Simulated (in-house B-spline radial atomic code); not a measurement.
Inner levels of meitnerium as electrons are removed. A shift is the extra binding of the orbital against the neutral atom ([Rn] 5f14 6d3/2(4) 6d5/2(3) 7s2). The density at the nucleus is averaged over the nuclear charge. Computed with an all-electron radial atomic-structure program (B-spline basis): Dirac-Hartree-Fock, jj configuration that fills j = l - 1/2 first, finite nuclei.

For ions that NIST doesn't list, the configuration is carried over from the isoelectronic series.

A number in brackets counts the electrons of a j subshell.

| ion | configuration | shift of 5p3/2 (eV) | shift of 5s1/2 (eV) | shift of 2p1/2 (eV) | radius of 5p3/2 (bohr) | radius of 5s1/2 (bohr) | radius of 2p1/2 (bohr) | Σ<r²> (bohr²) | change of density at nucleus (bohr⁻³) |
| --- | --- | --- | --- | --- | --- | --- | --- | --- | --- |
| Mt | [Rn] 5f14 6d3/2(4) 6d5/2(3) 7s2 | 0 | 0 | 0 | 0.57394 | 0.48247 | 0.033253 | 81.91 | - |
| Mt+ | [Rn] 5f14 6d3/2(4) 6d5/2(2) 7s2 | 10.305 | 10.335 | 10.333 | 0.57399 | 0.48245 | 0.033253 | 71.284 | 382 |
| Mt2+ | [Rn] 5f14 6d3/2(4) 6d5/2(1) 7s2 | 22.051 | 22.119 | 22.164 | 0.57403 | 0.48243 | 0.033253 | 63.426 | 794 |
| Mt3+ | [Rn] 5f14 6d3/2(4) 6d5/2(1) 7s1 | 32.55 | 32.591 | 32.736 | 0.57395 | 0.48247 | 0.033253 | 55.201 | -386.7 |
| Mt4+ | [Rn] 5f14 6d3/2(4) 6d5/2(1) | ? | ? | ? | ? | ? | ? | ? | ? |
| Mt5+ | [Rn] 5f14 6d3/2(4) | 58.239 | 58.298 | 58.787 | 0.57388 | 0.48248 | 0.033253 | 43.601 | -1656.7 |
| Mt6+ | [Rn] 5f14 6d3/2(3) | 74.125 | 74.177 | 74.969 | 0.57383 | 0.48245 | 0.033253 | 39.891 | -1408.6 |
| Mt7+ | [Rn] 5f14 6d3/2(2) | 90.767 | 90.818 | 91.999 | 0.57375 | 0.48243 | 0.033253 | 36.556 | -1124.4 |
| Mt8+ | [Rn] 5f14 6d3/2(1) | ? | ? | ? | ? | ? | ? | ? | ? |
| Mt9+ | [Rn] 5f14 | ? | ? | ? | ? | ? | ? | ? | ? |
| Mt10+ | [Rn] 5f5/2(6) 5f7/2(7) | 152.92 | 154.07 | 156.92 | 0.57211 | 0.48181 | 0.033253 | 29.29 | 419.8 |
| Mt11+ | [Rn] 5f5/2(6) 5f7/2(6) | 180.52 | 182.84 | 186.53 | 0.57059 | 0.48122 | 0.033253 | 27.955 | 1340.3 |
| Mt12+ | [Rn] 5f5/2(6) 5f7/2(5) | 208.86 | 212.45 | 217.19 | 0.569 | 0.48059 | 0.033254 | 26.707 | 2306.1 |

Problem. Fill in the row of Mt4+.

Solution. shift of 5p3/2 (eV): 43.772; shift of 5s1/2 (eV): 43.781; shift of 2p1/2 (eV): 44.065; radius of 5p3/2 (bohr): 0.57387; radius of 5s1/2 (bohr): 0.4825; radius of 2p1/2 (bohr): 0.033253; Σ<r²> (bohr²): 48.064; change of density at nucleus (bohr⁻³): -1809.7.

Problem. Fill in the row of Mt8+.

Solution. shift of 5p3/2 (eV): 108.11; shift of 5s1/2 (eV): 108.17; shift of 2p1/2 (eV): 109.83; radius of 5p3/2 (bohr): 0.57366; radius of 5s1/2 (bohr): 0.48239; radius of 2p1/2 (bohr): 0.033253; Σ<r²> (bohr²): 33.519; change of density at nucleus (bohr⁻³): -805.8.

Problem. Fill in the row of Mt9+.

Solution. shift of 5p3/2 (eV): 126.1; shift of 5s1/2 (eV): 126.17; shift of 2p1/2 (eV): 128.41; radius of 5p3/2 (bohr): 0.57353; radius of 5s1/2 (bohr): 0.48234; radius of 2p1/2 (bohr): 0.033253; Σ<r²> (bohr²): 30.726; change of density at nucleus (bohr⁻³): -453.5.

Run times: 13 timed runs behind this took 1.3 to 2 s of wall time each (median 1.7 s), on one thread (processor not recorded).
